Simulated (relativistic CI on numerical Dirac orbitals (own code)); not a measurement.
## Sensitivity of the levels of Rf XXVII to α and to the nuclear radius

Method of calculation: Dirac-Coulomb-Breit CI, KLI orbitals optimised for each configuration, derivatives by finite differences, unscaled Slater integrals, QED left out (own radial code, finite nucleus).

Configurations in the expansion (outside the closed core [Kr] 4d10 4f14 5s2): 5p⁶5d¹⁰, 5p⁶5d⁹5f, 5p⁶5d⁹6s, 5p⁵5d¹⁰5f, 5p⁶5d⁹6p. Double excitations out of closed p, d and f shells are left out; levels of such configurations are missing from the list, as are those of other unlisted configurations, and high levels can miss mixing partners.

With x = (α/α₀)² − 1 an excitation energy changes as ω = ω₀ + qx; K = 2q/ω₀ is the relative enhancement. Terms are leading LS components, so labels can repeat. The field-shift factor is F = δν/δ⟨r²⟩ for the transition from the lowest level.

Lowest level 5p⁶5d¹⁰ ¹S0.

| Level | ω₀ (cm⁻¹) | q (cm⁻¹) | K | F (GHz/fm²) |
| --- | --- | --- | --- | --- |
| 5p⁶5d⁹5f ³P°0 | 1289469 | -12550 | -0.0195 | 140 |
| 5p⁶5d⁹5f ³P°1 | 1305970 | -7972 | -0.0122 | 143 |
| 5p⁶5d⁹5f ³H°5 | 1331539 | -13030 | -0.0196 | 142 |
| 5p⁶5d⁹5f ³D°2 | 1332257 | -9022 | -0.0135 | 145 |
| 5p⁶5d⁹5f ³F°3 | 1348832 | -12120 | -0.018 | 145 |
| 5p⁶5d⁹5f ³G°4 | 1353023 | -12670 | -0.0187 | 144 |
| 5p⁶5d⁹5f ³H°6 | 1359941 | 20700 | 0.0304 | 157 |
| 5p⁶5d⁹5f ¹D°2 | 1366069 | 19130 | 0.028 | 156 |
| 5p⁶5d⁹6s ³D3 | 1367295 | -946200 | -1.38 | 4790 |
| 5p⁶5d⁹6s ¹D2 | 1377524 | -937300 | -1.36 | 4750 |
| 5p⁶5d⁹5f ³F°4 | 1387151 | 20620 | 0.0297 | 158 |
| 5p⁶5d⁹5f ³G°5 | 1397529 | 20130 | 0.0288 | 159 |
| 5p⁶5d⁹5f ¹F°3 | 1404224 | 19830 | 0.0282 | 159 |
| 5p⁶5d⁹5f ³D°1 | 1434439 | 72410 | 0.101 | 169 |
| 5p⁶5d⁹5f ³H°4 | 1505160 | 165400 | 0.22 | 185 |
| 5p⁶5d⁹5f ¹D°2 | 1514617 | 168100 | 0.222 | 188 |
| 5p⁶5d⁹5f ³D°2 | 1538184 | 194400 | 0.253 | 199 |
| 5p⁶5d⁹5f ³G°3 | 1545053 | 167600 | 0.217 | 188 |
| 5p⁶5d⁹6s ³D1 | 1547818 | -764500 | -0.988 | 4840 |
| 5p⁶5d⁹6s ³D2 | 1554588 | -759600 | -0.977 | 4810 |
| 5p⁶5d⁹5f ¹H°5 | 1554697 | 199600 | 0.257 | 201 |
| 5p⁶5d⁹5f ³D°3 | 1571227 | 195300 | 0.249 | 202 |
| 5p⁶5d⁹5f ³G°4 | 1574450 | 199900 | 0.254 | 202 |

At this charge energies of transitions that change n are usually good to better than 1 %, and those within a shell (Δn = 0) to a few per cent.
